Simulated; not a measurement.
Values are calculated unless marked as measured or tabulated.
Species: Ru4+. Configuration: [Kr] 4d3 4f1 (not the ground configuration).

Level of theory: scalar-relativistic Kohn-Sham, SCAN, spin-polarised, spherical densities, finite nucleus; open shells are filled with parallel spins first (spin-orbit coupling, left out, can overturn this in heavy ions); meta-GGA in the generalised Kohn-Sham scheme; Fermi nuclear charge, rms radius 4.4809 fm (a radial shooting solver on a logarithmic mesh with Libxc functionals).

Energy parts (hartree):
part                        energy
total                  -4526.79814
kinetic                 4681.54015
electron-nucleus      -10833.98337
Hartree                 1757.95490
exchange-correlation    -132.30983

Orbitals (lengths in bohr, moments of r in powers of bohr):
| orbital | occ. | eigenvalue (hartree) | <r> |
|---|---|---|---|
| 1s up | 1 | -810.0796 | 0.03344 |
| 1s down | 1 | -810.0798 | 0.03344 |
| 2s up | 1 | -118.9251 | 0.1456 |
| 2s down | 1 | -118.9005 | 0.1455 |
| 2p up | 3 | -106.6214 | 0.1270 |
| 2p down | 3 | -106.6022 | 0.1270 |
| 3s up | 1 | -22.96674 | 0.4014 |
| 3s down | 1 | -22.95619 | 0.4014 |
| 3p up | 3 | -18.88572 | 0.4021 |
| 3p down | 3 | -18.87218 | 0.4021 |
| 3d up | 5 | -12.36073 | 0.3836 |
| 3d down | 5 | -12.33617 | 0.3835 |
| 4s up | 1 | -5.03106 | 1.001 |
| 4s down | 1 | -4.89625 | 0.9963 |
| 4p up | 3 | -3.86220 | 1.086 |
| 4p down | 3 | -3.71665 | 1.080 |
| 4d up | 3 | -2.14136 | 1.328 |
| 4f up | 1 | -0.77114 | 2.629 |

The highest occupied level is 4f up at -20.984 eV. The electron density at the nucleus is 1.124e+05 e/bohr^3 (large components only). The density falls to 0.001 e/bohr^3 at r = 3.77 bohr. Spin moment in Bohr magnetons: 4.

Empty levels of this run are not shown, since the potential may be unsettled where no density lies.

Time and hardware: the run behind this took 0.23 s on one thread (processor not recorded).
